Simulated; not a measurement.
Results at the PBE0-D4/def2-TZVP geometry: HOMO energy (PBE0/def2-TZVPP) -7.56 eV; LUMO energy (PBE0/def2-TZVPP) -0.69 eV; LUMO energy (ωB97M-V/def2-TZVPP) 0.85 eV.

**Question.** Which molecule gave them?
A. `C1C[O][AlH][CH2]1`
B. `[SiH3]O[SiH2]BS`
C. `[NH2][Al]([F])[PH2]`
D. `CO[CH]1[CH2][AlH]1`

**Answer.** A. The others give `[NH2][Al]([F])[PH2]`: -7.55, -0.34, 1.20; `CO[CH]1[CH2][AlH]1`: -5.57, -1.42, 0.15; `[SiH3]O[SiH2]BS`: -8.05, -1.81, 0.18.

Wall-clock times of runs on species here: PBE0-D4/def2-TZVP vibrational analysis (2 runs), 74 s to 3.4 min each. They ran on 2 to 4 threads of Arm Neoverse V1 or Intel Xeon Platinum 8488C. Shared hosts; development build.
